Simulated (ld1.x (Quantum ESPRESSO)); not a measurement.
## Building the ultrasoft potential for Ni (PBE, scalar-relativistic).

| Item | Value |
| --- | --- |
| Element | Ni (Z = 28) |
| Generator | ld1.x (Quantum ESPRESSO) 7.5 |
| Type | ultrasoft |
| Functional | PBE |
| Relativity | scalar-relativistic |
| Frozen core | [Ne] 3s2 |
| Valence charge | 16 |
| Reference configuration | 3p6 3d8 4s1.5 4p0.5 |
| Partial waves | 4s (bound): rcut 1.60, rcutus 2.05 bohr; 4s channel at 2.95 Ry: rcut 1.60, rcutus 2.05 bohr; 3p (bound): rcut 1.15, rcutus 1.25 bohr; 4p (bound): rcut 1.15, rcutus 1.25 bohr; 3d (bound): rcut 1.25, rcutus 1.60 bohr; 3d channel at 0.9 Ry: rcut 1.25, rcutus 1.60 bohr |
| Local potential | all-electron potential smoothed inside 0.95 bohr (lloc = -1) |
| Core correction | none |
| Augmentation charge | PSQ, inside the norm-conserving radii |

All-electron outer shells of the reference configuration (PBE, scalar-relativistic, ld1.x):

| shell | level (eV) | outermost node (bohr) | outermost maximum (bohr) |
| --- | --- | --- | --- |
| 2p | -845.68 | – | 0.16 |
| 3s | -112.11 | 0.30 | 0.64 |
| 3p | -72.44 | 0.27 | 0.65 |
| 3d | -9.90 | – | 0.63 |
| 4s | -6.31 | 0.92 | 2.21 |
| 4p | -1.71 | 1.00 | 3.10 |

Results:

```json
{"Ghost test": "ghost state, extra bound levels that the all-electron valence spectrum of the same l lacks: s at -249.6 eV (p not tested); a true bound ghost makes a file unfit for plane-wave use (spherical-Bessel basis up to 400 Ry, 20 bohr box)", "Largest excitation error": "+54 meV (all-electron minus pseudo) for 3p6 3d7 4s0 4p0, out of 7 test configurations", "Lowest eigenvalue of the overlap operator": "-0.88 (p channel); it is negative, so in a basis up to 400 Ry S is not positive definite and the file is unfit for use", "Density cutoff estimated by the generator": "268 Ry"}
```

Note: ghost state, extra bound levels that the all-electron valence spectrum of the same l lacks: s at -249.6 eV (p not tested). A true bound ghost makes a file unfit for plane-wave use. Its overlap operator is not positive definite in a basis up to 400 Ry (lowest eigenvalue p -0.88), so the file is unfit for use: the generalised eigenproblem breaks down once the basis is large enough, and its test numbers describe a broken file.

Generation and tests took about 2.9 s on one core of a shared server CPU.
